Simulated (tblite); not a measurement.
Compound: C4H7FNSi (doublet state).
Cartesian coordinates in Å at the GFN2-xTB level; atoms count from 1:
```
atom  x, y, z in Å
N1     2.4728   -0.1827    0.1477
Si2    0.9454   -0.2133   -0.6537
C3    -0.2720    1.1825   -0.4674
C4    -1.5629    0.6866    0.0521
F5    -2.0672    1.4914    1.0781
C6    -1.4098   -0.7374    0.5139
C7    -0.2648   -1.3477    0.2421
H8     2.5050   -0.0133    1.1408
H9     3.2535    0.2629   -0.3044
H10    1.2402   -0.5644   -2.0437
H11   -0.1485    2.2484   -0.5548
H12   -2.3455    0.7384   -0.7295
H13   -2.2482   -1.1769    1.0354
H14   -0.0987   -2.3750    0.5213
```

Computed with GFN2-xTB (tblite): harmonic, unscaled wavenumbers at the GFN2-xTB geometry, gas phase. Against measured fundamentals such values can be off by several per cent, at times by over 20. Modes of hydrogen on silicon can be 10 to 20 % off. One conformer, not necessarily the lowest. Open shells enter through the occupations alone, without spin polarisation, and single modes of such species can be off by tens of per cent.

Harmonic wavenumbers (cm⁻¹): 69.3, 140.7, 183.8, 207.7, 283.0, 346.1, 403.2, 445.3, 500.8, 505.2, 562.4, 625.0, 667.8, 740.9, 777.9, 796.2, 826.6, 893.7, 912.7, 920.6, 973.6, 1069.9, 1094.5, 1190.0, 1222.8, 1234.5, 1291.3, 1511.9, 1655.3, 2240.1, 2766.7, 3063.5, 3098.7, 3107.3, 3469.5, 3511.9.

A = 4422, B = 1469, C = 1278 MHz; mass 116.033 u (most abundant isotopes); point group C1, symmetry number 1; spin multiplicity 2.

Task: Zero-point energy?

Result: ½Σν̃ = 21655 cm⁻¹ = 259.06 kJ/mol.

Task: What is S at 350 K and 1 bar for an ideal gas of classical rigid rotors and harmonic oscillators?

Result: Translation 171.48, rotation 119.36, vibration 102.17, spin (R ln 2) 5.76: S = 398.8 J/(mol K).

Task: And Cp and H(350 K) − H(0)?

Result: Cp = 156.25 J/(mol K), of which vibrations give 122.99 (their classical limit is 36 R = 299.3); H(350 K) − H(0) = 32.06 kJ/mol without the zero-point energy, 20.42 from vibrations.

Task: How do the functions run with temperature in this model?

Result: 
| T (K) | S (J/(mol K)) | Cp (J/(mol K)) | H − H(0) (kJ/mol) | G − H(0) (kJ/mol) | ln q(vib) |
| --- | --- | --- | --- | --- | --- |
| 100 | 272.9 | 62.1 | 4.49 | -22.80 | 0.76 |
| 200 | 327.7 | 101.0 | 12.62 | -52.92 | 2.39 |
| 300 | 376.0 | 139.3 | 24.67 | -88.13 | 4.28 |
| 500 | 461.6 | 196.0 | 58.68 | -172.14 | 8.31 |
| 800 | 565.1 | 242.8 | 125.24 | -326.81 | 14.15 |
| 1000 | 621.4 | 262.2 | 175.83 | -445.59 | 17.72 |

q(vib) and H(0) count from the zero-point level.

Task: Which modes carry the vibrational entropy at 350 K?

Result: 69.3 cm⁻¹: 18.78; 140.7 cm⁻¹: 12.98; 183.8 cm⁻¹: 10.84; 207.7 cm⁻¹: 9.88; 283.0 cm⁻¹: 7.51; 346.1 cm⁻¹: 6.05 J/(mol K); the other 30 give 36.13 together.

Task: What must be added to the electronic energy to get the Gibbs energy at 350 K and 1 bar?

Result: ZPE + [H(350 K) − H(0)] − T·S = 259.06 + 32.06 − 139.57 = 151.55 kJ/mol.

Task: Blend soft modes into free rotors: weight 1/[1 + (100 cm⁻¹/ν̃)⁴] for the oscillator and the rest for a rotor with moment μB/(μ + B), μ = h/(8π²ν), B = 10⁻⁴⁴ kg m². What vibrational entropy results?

Result: 98.01 J/(mol K) in place of 102.17, which changes −T·S at 350 K by +1.46 kJ/mol.

Hindered rotation and anharmonicity are outside this model. Other conformers, if any are populated, would add a mixing term that is left out. The structure is chiral; the term R ln 2 for an equal mix with its mirror image is left out.

Timing: the GFN2-xTB harmonic vibrations run behind this (14 atoms in its input) took 0.26 s of wall time on one thread of AMD EPYC 9B45. The host was shared with other jobs.
